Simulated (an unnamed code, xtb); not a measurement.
## C3H12Si2: 4 structures ranked

4 gas-phase structures of C3H12Si2, from a drawn sample of its isomers (lower ones may exist). Each was relaxed with GFN2-xTB; where two conformers were screened, the lower at r2SCAN-D4/def2-SVP is listed:

A. `CC(C)([SiH3])[SiH3]`, a singlet
B. `[SiH3]CCC[SiH3]`, a singlet
C. `CCC([SiH3])[SiH3]`, a singlet
D. `C[C@@H]([SiH3])C[SiH3]`, a singlet

Make a reasoned guess at their ranking by r2SCAN-D4/def2-SVP single-point energy.

Calculated order at r2SCAN-D4/def2-SVP: C (0.0), A (1.3), B (1.5), D (3.0) kcal/mol. Less than 1 kcal/mol parts A and B, so the order within that pair means little.

Energies above the lowest of each column, in kcal/mol; the last columns are at B3LYP/def2-SVP geometries:

```tsv
structure	GFN2-xTB	HF/STO-3G	r2SCAN-D4/def2-SVP	B3LYP/def2-SVP	CCSD(T)/def2-SVP + ΔMP2/def2-TZVPP
C	0.7	3.2	0.0	0.5	0.0
A	1.3	5.5	1.3	2.9	0.8
B	0.0	0.0	1.5	0.0	1.6
D	0.3	3.5	3.0	2.6	2.9
```

CCSD(T)/def2-SVP + ΔMP2/def2-TZVPP puts C lowest, with A within 1 kcal/mol; GFN2-xTB picks B, HF/STO-3G picks B, B3LYP/def2-SVP picks B. Flexible structures stand in one conformer each, not always the lowest. ΔMP2 is the change of the MP2 energy from the smaller to the larger basis.

Over these structures GFN2-xTB departs from r2SCAN-D4/def2-SVP by 1.2 kcal/mol on average once a common shift is removed. The r2SCAN-D4/def2-SVP energy: about 2.9 s on a shared host (unnamed code).

Hardware used for the timed runs behind this: 2 threads of Intel Xeon Platinum 8259CL (Skylake/Cascade Lake). The machines were shared with other jobs. The unnamed code was a development build.
